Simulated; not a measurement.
Th87+, 3 electrons, occupied as [He] 2s1. Method: Dirac Kohn-Sham, PBE, spin-unpolarised, spherical densities, point nucleus; computed with a radial shooting solver on a logarithmic mesh with Libxc functionals.

Unscreened Slater integrals over Kohn-Sham orbitals (hartree). Large and small components are both included. Empty in this configuration: 2p1/2.

integral          value
F0(2s1/2,2s1/2)  16.223
F0(2s1/2,1s1/2)  23.810
G0(2s1/2,1s1/2)  3.2047
F0(2s1/2,2p1/2)  17.733
G1(2s1/2,2p1/2)  8.6622
F0(1s1/2,1s1/2)  68.400
F0(1s1/2,2p1/2)  28.436
G1(1s1/2,2p1/2)  4.6642
F0(2p1/2,2p1/2)  20.323

The run behind this took 0.02 s on one thread (processor not recorded).
